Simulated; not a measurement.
AlMe2(OtBu) (C6H15AlO). Total charge 0; triplet. Geometry r2SCAN-D4/def2-SVP, that of the neutral singlet; atoms count from 1.

```xyz
23

Al    1.0544    0.9338   -1.0441
C     0.4138    2.6619   -1.6942
H     1.0667    3.1089   -2.4619
H     0.3408    3.3897   -0.8660
H    -0.6019    2.5847   -2.1195
C     2.8135    0.1922   -1.4630
H     2.7314   -0.8258   -1.8825
H     3.4288    0.0942   -0.5507
H     3.3860    0.8032   -2.1801
O     0.0325    0.0351   -0.0458
C    -0.8090   -0.7142    0.7872
C    -1.6728    0.2512    1.6056
C    -1.6922   -1.6032   -0.0942
C     0.0574   -1.5744    1.7132
H    -2.3549   -0.2904    2.2801
H    -1.0315    0.9086    2.2140
H    -2.2740    0.8838    0.9336
H    -2.2931   -0.9815   -0.7767
H    -2.3772   -2.2165    0.5126
H    -1.0657   -2.2768   -0.7001
H     0.7121   -0.9316    2.3229
H     0.6946   -2.2477    1.1184
H    -0.5598   -2.1851    2.3914
```

At PBE0-D4/def2-TZVP a singlet of charge 0 lies 5.38 eV below the triplet at the same geometry.

(1) Estimate the Mulliken populations from the PBE0/def2-TZVP orbitals of the program.

(2) Where does the spin sit?

(3) And the Mayer bond orders between heavy atoms (over 0.3)?

Results:

(1) 
```json
{"atom": "Al1", "charge (e)": "-0.12", "spin (α − β)": "1.03"}
{"atom": "C2", "charge (e)": "-0.48", "spin (α − β)": "0.29"}
{"atom": "H3", "charge (e)": "0.16", "spin (α − β)": "0.00"}
{"atom": "H4", "charge (e)": "0.17", "spin (α − β)": "0.01"}
{"atom": "H5", "charge (e)": "0.17", "spin (α − β)": "0.01"}
{"atom": "C6", "charge (e)": "-0.48", "spin (α − β)": "0.29"}
{"atom": "H7", "charge (e)": "0.17", "spin (α − β)": "0.01"}
{"atom": "H8", "charge (e)": "0.17", "spin (α − β)": "0.01"}
{"atom": "H9", "charge (e)": "0.16", "spin (α − β)": "0.00"}
{"atom": "O10", "charge (e)": "-0.14", "spin (α − β)": "0.31"}
{"atom": "C11", "charge (e)": "0.14", "spin (α − β)": "-0.03"}
{"atom": "C12", "charge (e)": "-0.36", "spin (α − β)": "0.03"}
{"atom": "C13", "charge (e)": "-0.35", "spin (α − β)": "0.00"}
{"atom": "C14", "charge (e)": "-0.36", "spin (α − β)": "0.03"}
{"atom": "H15", "charge (e)": "0.12", "spin (α − β)": "0.00"}
{"atom": "H16", "charge (e)": "0.13", "spin (α − β)": "0.00"}
{"atom": "H17", "charge (e)": "0.13", "spin (α − β)": "0.00"}
{"atom": "H18", "charge (e)": "0.13", "spin (α − β)": "0.00"}
{"atom": "H19", "charge (e)": "0.12", "spin (α − β)": "0.00"}
{"atom": "H20", "charge (e)": "0.13", "spin (α − β)": "0.00"}
{"atom": "H21", "charge (e)": "0.13", "spin (α − β)": "0.00"}
{"atom": "H22", "charge (e)": "0.13", "spin (α − β)": "0.00"}
{"atom": "H23", "charge (e)": "0.12", "spin (α − β)": "0.00"}
```
Mulliken values depend strongly on the basis.

(2) Summed by element: Al 1.03, C 0.62, H 0.03, O 0.31, of 2 unpaired in all. Largest on single atoms: Al1 1.03, O10 0.31, C6 0.29.

(3) Al1–C2 0.83 (1.95 Å); Al1–C6 0.83 (1.95 Å); Al1–O10 1.14 (1.69 Å); O10–C11 0.92 (1.40 Å); C11–C12 0.96 (1.53 Å); C11–C13 0.98 (1.53 Å); C11–C14 0.95 (1.53 Å).
